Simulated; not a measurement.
Reactions of C₂H₈FNSi, SMILES `CC(F)[SiH2]N`.

Gas-phase electronic energies from the program, PBE0-D4/def2-TZVP geometries. CBS: MP2 limit from def2 TZ/QZ plus the TZ coupled-cluster correction, frozen cores. This one scheme is used for every species. Functionals use def2-TZVPP. B3LYP here is the variant with VWN-RPA as its local correlation; programs differ in this. Elements past krypton have def2 core potentials. For Te outer-core shells are correlated without core-valence functions, which leaves a few kJ/mol of doubt a bond. One conformer a species, not always the lowest.

```
                                                   reaction  ωB97M-V (kcal/mol)  MP2/CBS(def2) (kcal/mol)  B3LYP-D4 (kcal/mol)  CCSD(T)/CBS(def2) (kcal/mol)
                `CC(F)[SiH2]N` + H₂O → `N[SiH2]C(O)F` + CH₄                 0.6                       4.1                  0.1                           3.1
      `CC(F)[SiH2]N` + `OC(F)F` → `CC(F)OC(F)F` + `N[SiH3]`                 5.6                       7.2                  6.1                           6.1
        `CC(F)[SiH2]N` + `[AlH3]` → `N[SiH2][AlH2]` + `CCF`                -1.7                      -2.2                 -3.5                          -3.6
                    `CC(F)[SiH2]N` + H₂ → `N[SiH3]` + `CCF`                -8.8                      -8.1                 -9.2                          -9.0
    `CC(F)[SiH2]N` + `C[SiH2]O` → `C[SiH2]O[SiH2]N` + `CCF`               -35.5                     -36.8                -36.5                         -36.2
                `CC(F)[SiH2]N` + NH₃ → `CC(N)[SiH2]N` + H–F                -1.5                      -6.0                 -0.7                          -3.8
`CC(F)[SiH2]N` + `N[SiH](O)S` → `N[SiH2]S[SiH](N)O` + `CCF`               -25.7                     -28.2                -26.6                         -26.4
           `CC(F)[SiH2]N` + H₂Te → `CC(F)[TeH]` + `N[SiH3]`                 7.5                       4.3                  6.3                           5.5
              `CC(F)[SiH2]N` + `OCO` → `N[SiH2]OCO` + `CCF`               -29.4                     -30.5                -29.8                         -29.8
  `CC(F)[SiH2]N` + `CC(=N)BO` → `C/N=C(\C)BO` + `N[SiH2]CF`                 8.6                       8.3                  7.7                           8.6
```

Largest T1 diagnostic: 0.013, for `CC(=N)BO`.

Wall-clock times of runs on species here (2 to 15 atoms): PBE0-D4/def2-TZVPP single point (25 runs), 0.05 to 15 s each on 2 to 4 threads, plus one NVIDIA H100 GPU for 2 of the runs; B3LYP-D4/def2-TZVPP single point (25 runs), 0.1 to 57 s each on 2 to 4 threads, plus one NVIDIA H100 GPU for 2 of the runs; PBE0-D4/def2-TZVP relaxation (25 runs), 0.15 s to 3 min each on 2 to 4 threads, plus one NVIDIA H100 GPU for 2 of the runs; CCSD(T)/def2-TZVPP single point (25 runs), 0.1 s to 12 min each on 2 to 4 threads, plus one NVIDIA H100 GPU for 2 of the runs. They ran on various AMD EPYC, Arm Neoverse and Intel Xeon processors (where recorded). Some hosts and some GPUs were shared with other jobs. The program was a development build.
